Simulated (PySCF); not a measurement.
Telling isomers of C8H14O apart by NMR

All values are calculated (PySCF 2.14.0 with density-fitted response routines): coordinates at the GFN2-xTB level, shieldings: GIAO PBE0/pcSseg-1. In vacuum, one computed conformer, rapidly exchanging positions averaged, relativity neglected.

Referencing at the same level of theory: ¹H (31.72 ppm), ¹³C (186.93 ppm) vs TMS. Where no couplings were computed, multiplicities follow the n + 1 count of equivalent neighbours, and m marks all less simple cases (inequivalent or close neighbours, rings, F or P nearby). Shifts are as computed. Against solution values, carbons near 30 ppm lie about +3 ppm off and those near 130 ppm about +5 ppm. Of 1211 compounds with measured shifts, 218 miss one by over three times the rms of a fit or turn the order of signals round; such compounds aren't used in these exercises. OH and NH positions are gas-phase values without hydrogen bonding to other molecules.

(1) Tabulate the signals of `CCC1CCC(=O)CC1`, `O[C@@H]1CCCC2(CC2)C1` and their relative energies.

(2) What is the quickest way to tell CCC1CCC(=O)CC1 from O[C@@H]1CCCC2(CC2)C1?

## Answers

(1) 
```json
{"SMILES": "CCC1CCC(=O)CC1", "carbon types": "1×C 1×CH 5×CH2 1×CH3", "δC": "214.4, 44.7, 43.2, 37.7, 33.4, 14.7", "δH": "2.32 (m, 2H), 2.30 (m, 2H), 2.11 (m, 2H), 1.29 (m, 2H), 1.27 (m, 1H), 1.22 (m, 2H), 1.09 (t, 3H)", "E rel. (kcal/mol)": "0.0"}
{"SMILES": "O[C@@H]1CCCC2(CC2)C1", "carbon types": "1×C 1×CH 6×CH2", "δC": "74.3, 50.7, 41.6, 38.8, 27.7, 20.4, 14.7, 13.7", "δH": "3.60 (m, 1H), 2.26 (m, 1H), 1.74 (m, 1H), 1.61 (m, 1H), 1.52 (m, 1H), 1.36 (m, 1H), 1.26 (m, 1H), 0.84 (m, 1H), 0.69 (m, 1H), 0.33 (m, 1H), 0.29 (m, 1H), 0.24 (m, 1H), 0.23 (m, 1H), -0.11 (br s, 1H)", "E rel. (kcal/mol)": "18.7"}
```

Energies are electronic energies at PBE0/pcSseg-1 on these geometries, without zero-point or thermal terms, each for the one conformer computed, which needn't be the lowest.

(2) Count the carbon signals: 6 against 8. The first has a ketone carbonyl carbon (C) at 214.4 ppm, the second a three-membered-ring carbon (C) at 20.4 ppm. Their most deshielded carbons lie at 214.4 and 74.3 ppm. In the proton spectra the most deshielded non-exchanging signals are 2.32 (m, 2H) and 3.60 (m, 1H).

Run times: of two timed runs behind this (PBE0/pcSseg-1 NMR shielding; inputs of 23 atoms), the shorter took 42 s of wall time and the longer 1.7 min, on one thread of Arm Neoverse V1 (where recorded). Some hosts were shared with other jobs.
